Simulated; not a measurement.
def2 core potentials replace the inner electrons of Sn.

# Si13Sn1H20 nanodot, form with Sn on one chosen set of sites (charge 0, multiplicity 1)

Computed with PBE0-D3(BJ)/def2-SVP // PBE-D3(BJ)/def2-SVP.

```
Property                                                 Result
--------------------------------------  -----------------------
HOMO                                                   -7.24 eV
dipole moment                                            0.25 D
LUMO                                                   -1.26 eV
HOMO–LUMO gap                                           5.99 eV
vertical ionisation energy (Delta-SCF)                  8.39 eV
total energy                                      -3987.2171 Ha
cost                                    roughly 40 core-minutes
```

```xyz
34

Sn    -2.2075     0.7235     0.7234
Si    -0.6239    -0.7265     2.1710
Si    -0.6239     2.1710    -0.7265
Si     0.6733    -2.0388     0.7103
Si     0.6733     0.7103    -2.0388
Si     2.0050    -0.6643    -0.6643
Si    -3.5732    -0.8311    -0.8311
Si    -2.0388    -2.0919    -2.0920
Si    -0.7005    -3.3900    -0.6474
Si    -0.7005    -0.6473    -3.3900
Si     0.7560     0.6852     3.4518
Si     0.7560     3.4518     0.6852
Si     2.0719     2.0442     2.0443
Si     3.4086     0.6725     0.6726
H     -3.2178     1.7207     1.7207
H     -1.4271    -1.6350     3.0727
H     -1.4271     3.0728    -1.6349
H      1.5943    -2.9246     1.5191
H      1.5943     1.5191    -2.9246
H      2.8350    -1.5579    -1.5579
H     -4.4538    -0.0130    -1.7425
H     -4.4538    -1.7425    -0.0130
H     -2.7831    -3.0229    -3.0229
H      0.1745    -4.2990    -1.4755
H     -1.5895    -4.2526     0.2152
H      0.1746    -1.4755    -4.2990
H     -1.5895     0.2153    -4.2526
H     -0.0989     1.5529     4.3429
H      1.6723    -0.1319     4.3302
H     -0.0989     4.3428     1.5529
H      1.6724     4.3302    -0.1318
H      2.9644     2.9072     2.9072
H      4.2908    -0.2029     1.5281
H      4.2909     1.5281    -0.2028
```
Charge 0, spin multiplicity 1.
